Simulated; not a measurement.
Match the barriers

Saddle point of C$_{2}$H$_{7}$AlS, singlet (C₂H₇AlS ([CH3][CH2][AlH][SH]) → AlHS ([AlH][S]) + C₂H₆ (CC); bonds formed: C2–H5; bonds broken: Al1–C2, S4–H5), PBE0-D4/def2-TZVP structure:

Al1  (-1.022, 1.167, 0.667)
C2  (0.697, 0.080, 0.117)
C3  (0.137, -1.238, -0.412)
S4  (-0.896, 2.608, -0.818)
H5  (0.223, 1.276, -0.524)
H6  (-1.745, 0.500, 1.895)
H7  (1.609, 0.355, -0.424)
H8  (1.031, 0.006, 1.164)
H9  (-0.186, -1.129, -1.450)
H10  (-0.728, -1.584, 0.163)
H11  (0.878, -2.042, -0.377)
(Å)

Basis: def2-TZVPP, with def2-QZVPP for the basis limit; cores frozen in the correlated methods. B3LYP uses VWN-RPA correlation. Extrapolation: Hartree–Fock as exp(−7.88 √X), correlation as X^−2.97. Four methods, as single points on the PBE0-D4 structures, gave these electronic barriers from the start structure: 31.75, 43.61, 45.81, 59.92 kcal/mol.

Q: The methods were, in alphabetical order, B3LYP-D4, CCSD(T), HF, SPW92. Which gave which? (Judge from chemistry; the calculation decides.)

A: Computed: SPW92 31.75; B3LYP-D4 43.61; CCSD(T) 45.81; HF 59.92 kcal/mol. For comparison, CCSD(T) at an estimated basis limit (MP2 extrapolated from triple and quadruple zeta, plus CCSD(T) − MP2 in triple zeta) gives 44.43 kcal/mol.

The T1 diagnostic stays at or below 0.017.

Labels in which every atom is bracketed show which atoms are joined, not bond orders.

For scale, one of the runs: CCSD(T)/def2-TZVPP, 244 basis functions, launched by `dft run in.yaml --threads 4 --pin off --events-out ev --progress --plain --max-ram 9574MiB`. Hardware: 4 CPU threads of an Intel Xeon, shared host. Wall time 98 s; peak host memory 4.5 GiB.
